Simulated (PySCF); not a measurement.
From one molecule to another.

First species: GeH3(NEt2), C4H13GeN.
SMILES: `[H][Ge]([H])([H])[N](CC)CC`

Second species: 4-fluorothiophenol, C6H5FS.
SMILES: `c1(ccc(S)cc1)F`

Levels: CAM-B3LYP/def2-SVPD for HOMO energy, LUMO energy, HOMO–LUMO gap and static isotropic polarisability; TDDFT CAM-B3LYP/def2-SVPD for lowest singlet excitation. Geometries: PBE0-D3(BJ)/def2-SVP. Each species is one conformer at its optimised geometry, gas phase, non-relativistic unless stated. Electronic properties by PySCF.

The conformers computed, where there is a choice (atom-mapped SMILES and torsion angles):
- `[F:1][c:2]1[cH:3][cH:4][c:5]([SH:6])[cH:7][cH:8]1`: H–S6–C5–C4 1°

Q: Which of the two has the higher LUMO energy, and by how much?

A: The first: 1.02 eV against 0.25 eV, a difference of 0.77 eV.

Q: Which of the two has the higher S1 energy, and by how much?

A: The first: 5.54 eV against 4.82 eV, a difference of 0.72 eV.

Q: Which of the two has the higher HOMO–LUMO gap, and by how much?

A: The first: 8.41 eV against 7.88 eV, a difference of 0.53 eV.

Q: Which of the two has the higher HOMO energy, and by how much?

A: The first: -7.39 eV against -7.63 eV, a difference of 0.24 eV.

On the first: The polarisability is 13.34 Å³ as a volume (1 au = 0.148185 Å³), or 1.18 au for each of the 76 electrons. In wavenumbers S1 is 44700 cm⁻¹ (1 eV = 8065.54 cm⁻¹). The calculation is non-relativistic and has no spin–orbit coupling, an omission that weighs most on germanium.

On the second: S1 lies 3.06 eV below the HOMO–LUMO gap; its leading configuration is HOMO→LUMO, weight 0.87. No computed singlet falls in the visible range (750 to 380 nm, 1.65 to 3.26 eV); S1 lies 1.56 eV above its blue end.

Of two timed runs behind this (TDDFT CAM-B3LYP/def2-SVPD; inputs of 13 to 19 atoms), the shorter took 83 s of wall time and the longer 84 s, on one thread of Arm Neoverse N1 or Arm Neoverse V1. The hosts were shared with other jobs.
